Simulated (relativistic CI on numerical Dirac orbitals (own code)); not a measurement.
**Radial parameters of Th LXXV**

Calculated at this level of theory: Dirac-Coulomb-Breit CI, separate exchange-only KLI orbitals for each configuration, QED by a radiative potential, unscaled Slater integrals (own radial code, finite nucleus).

Slater integrals F^k, G^k are unscaled and averaged over j, outside the closed core [Ne]; ζ comes from projecting the Hamiltonian with its Breit term on Σ l·s of the shell.

- 3s2 3p4: F^2(3p,3p) = 674700, ζ(3p) = 4.9588e+06 cm⁻¹; <r>(3p) = 0.1427, <r^2>(3p) = 0.02371 (bohr units).
- 3s2 3p3 3d: F^2(3p,3p) = 674440, ζ(3p) = 4.9571e+06, F^2(3p,3d) = 685230, G^1(3p,3d) = 712310, G^3(3p,3d) = 479780, ζ(3d) = 636430 cm⁻¹; <r>(3p) = 0.1427, <r^2>(3p) = 0.02373, <r>(3d) = 0.1281, <r^2>(3d) = 0.01894 (bohr units).
- 3s 3p5: G^1(3s,3p) = 870040, ζ(3p) = 4.9591e+06 cm⁻¹; <r>(3s) = 0.1426, <r^2>(3s) = 0.02337, <r>(3p) = 0.1427, <r^2>(3p) = 0.02372 (bohr units).

Averages of the first 10 configurations, taken without configuration mixing, which lowers the lowest level and can move excited configurations by several eV; other configurations of the list can lie among them:

| Configuration | Parity | States | Average energy above the lowest level (eV) |
| --- | --- | --- | --- |
| 3s2 3p4 | even | 15 | 625.1 |
| 3s2 3p3 3d | odd | 200 | 1363.0 |
| 3s 3p5 | odd | 12 | 1518.6 |
| 3p6 | even | 1 | 2442.4 |
| 3s 3p4 3d | even | 300 | 2243.4 |
| 3s 3p3 3d2 | odd | 1800 | 2979.6 |
| 3p5 3d | odd | 60 | 3154.1 |
| 3s2 3p2 3d 4p | odd | 900 | 5879.2 |
| 3s2 3p3 4s | odd | 40 | 4789.0 |
| 3s 3p3 3d 4s | odd | 800 | 6396.3 |

The calculation behind this needed 3.3 s (wall time) on one thread of Arm Neoverse N1. The host was shared, so the time is rough.
